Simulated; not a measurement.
A set of 12 reactions (substitution), with CCSD(T)/CBS values in kJ/mol:

| reaction | ΔE |
| --- | --- |
| `CC(C)[O][Zr]([OH])([OH])[Cl]` + `[CH3][Al]([OH])[F]` → `CC(C)[O][Al]([CH3])[F]` + `[OH][Zr]([OH])([OH])[Cl]` | 21.1 |
| `C=C(O)[SiH2]O` + H–F → `C=C(O)F` + `O[SiH3]` | 65.0 |
| `BB[SiH2]C` + `CCCCO` → `CCCCOC` + `BB[SiH3]` | 77.5 |
| `O[CH](Cl)[GeH3]` + CH₃OH → `COC(O)Cl` + GeH₄ | 6.3 |
| `CBC(C)Cl` + CH₃OH → `COC(C)Cl` + `BC` | 54.8 |
| `CNC[TeH]` + `[OH][SnH]([OH])[Br]` → `C[O][SnH]([OH])[Br]` + `NC[TeH]` | 33.5 |
| `N[C](=O)[SnH3]` + NH₃ → `NC(N)=O` + `[SnH4]` | -22.9 |
| `O=COC[SiH2]S` + NH₃ → `NCOC=O` + `[SiH3]S` | 30.3 |
| `C[CH2][Ge][Cl]` + `FB[SeH]` → `CC[Se]BF` + `[Cl][GeH]` | 35.1 |
| `O=C[CH2][ZnH]` + `OCO` → `O=CCOCO` + `[ZnH2]` | 92.1 |
| `FC[SiH2]S` + `O=CO` → `O=COC[SiH2]S` + H–F | -15.7 |
| `C=C(C)[SiH3]` + `SS` → `C=C([SiH3])SS` + CH₄ | -21.0 |

Calculated with an electronic-structure code (gas phase, PBE0-D4/def2-TZVP geometries, no zero-point term in ΔE). CCSD(T)/CBS adds triple-zeta CCSD(T) − MP2 to the extrapolated MP2 energy (def2 sets, frozen cores). This one scheme is used for every species. DFT in def2-TZVPP. B3LYP here is the variant with VWN-RPA as its local correlation; programs differ in this. Elements past krypton have def2 core potentials. For Br, Ge, Se, Sn, Te, Zr outer-core shells are correlated without core-valence functions, which leaves a few kJ/mol of doubt a bond. Scalar relativity is left out up to krypton. One conformer a species, not always the lowest. Close contacts that the SMILES don't draw, and that count in the energies: Cl···B 2.30 Å in `CBC(C)Cl`.

Q: Give the mean, mean absolute and largest difference (level minus CCSD(T)/CBS, kJ/mol) for: ωB97X-V, ωB97M-V, B2PLYP, PBE, r2SCAN, PBE0, B3LYP, HF/def2-TZVPP, CCSD/def2-TZVPP, CCSD(T)/def2-TZVPP, HF/def2-QZVPP, SCS-MP2/def2-QZVPP, MP2/CBS(def2), CCSD/CBS(def2). (Estimate.)

A: the program gave:
| level | mean | mean absolute | largest |
| --- | --- | --- | --- |
| ωB97X-V | -7.0 | 9.8 | -21.3 |
| ωB97M-V | -4.4 | 6.7 | -16.8 |
| B2PLYP | -3.8 | 6.1 | -16.1 |
| PBE | -3.1 | 6.1 | -22.8 |
| r2SCAN | -5.0 | 7.2 | -23.3 |
| PBE0 | -3.8 | 6.9 | -20.8 |
| B3LYP | -5.3 | 9.9 | -26.1 |
| HF/def2-TZVPP | -11.9 | 19.8 | -38.2 |
| CCSD/def2-TZVPP | -3.3 | 5.8 | -12.8 |
| CCSD(T)/def2-TZVPP | -2.8 | 4.0 | -7.3 |
| HF/def2-QZVPP | -11.7 | 19.6 | -37.0 |
| SCS-MP2/def2-QZVPP | -1.0 | 1.8 | -3.5 |
| MP2/CBS(def2) | 3.1 | 5.5 | 11.9 |
| CCSD/CBS(def2) | -0.6 | 2.3 | 6.2 |

The largest T1 diagnostic in the set is 0.016, for `[ZnH2]` (customary mark 0.02).

CCSD(T)/CBS is a level of theory with its own doubt, and the functionals carry their triple-zeta basis error, so these figures describe this set and don't rank the functionals.

Wall times of runs on species here (2 to 18 atoms): PBE0-D4/def2-TZVPP single point (44 runs), 0.15 to 31 s each on 2 to 4 threads, plus one NVIDIA H100 GPU for 4 of the runs; wB97M-V/def2-TZVPP single point (44 runs), 0.55 to 23 s each on 2 to 4 threads, plus one NVIDIA H100 GPU for 4 of the runs; MP2/def2-QZVPP single point (31 runs), 4.3 to 48 s each on 2 to 4 threads, plus one NVIDIA H100 GPU for 6 of the runs; PBE0-D4/def2-TZVP vibrational analysis (32 runs), 1.2 s to 3.7 min each on 2 to 4 threads, plus one NVIDIA H100 GPU for one of the runs. They ran on various AMD EPYC, Arm Neoverse and Intel Xeon processors (where recorded). Some hosts and some GPUs were shared, so the times are rough. The program was a development build.
